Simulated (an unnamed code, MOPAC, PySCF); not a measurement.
Isomers of CH4S4. Gas-phase values, no solvent. One relaxed conformer stands for each flexible species; it need not be the lowest. Strings in code marks are SMILES.

Quantity: electronic energy of isomers of CH4S4 relative to `CSSSS`, in kcal/mol. Semi-empirical values (MOPAC) are differences of heats of formation.

Level 1: frozen-core MP2/cc-pVTZ // PBE0-D3(BJ)/def2-TZVP (unnamed code)
Level 2: B3LYP/3-21G // PBE0-D3(BJ)/def2-TZVP (PySCF)
Level 3: B3LYP/6-31G* // PBE0-D3(BJ)/def2-TZVP (PySCF)
Level 4: AM1 // PBE0-D3(BJ)/def2-TZVP (MOPAC)

```tsv
species	level 2	level 3	level 4
`SCSSS`	0.98	8.00	5.75
`SSCSS`	3.64	9.47	11.1
`SSC(S)S`	4.95	19.5	18.1
`SC(S)(S)S`	5.93	29.7	22.4
```

What does level 1 give for each, and how far do the other levels lie from it on average?


- `SCSSS`: 5.95
- `SSCSS`: 6.48
- `SSC(S)S`: 12.9
- `SC(S)(S)S`: 19.4
Mean absolute difference from level 1, which has limits of its own, over these rows (drawn at random from the members that have all these levels): level 2 7.30 kcal/mol, level 3 5.48 kcal/mol, level 4 3.28 kcal/mol.
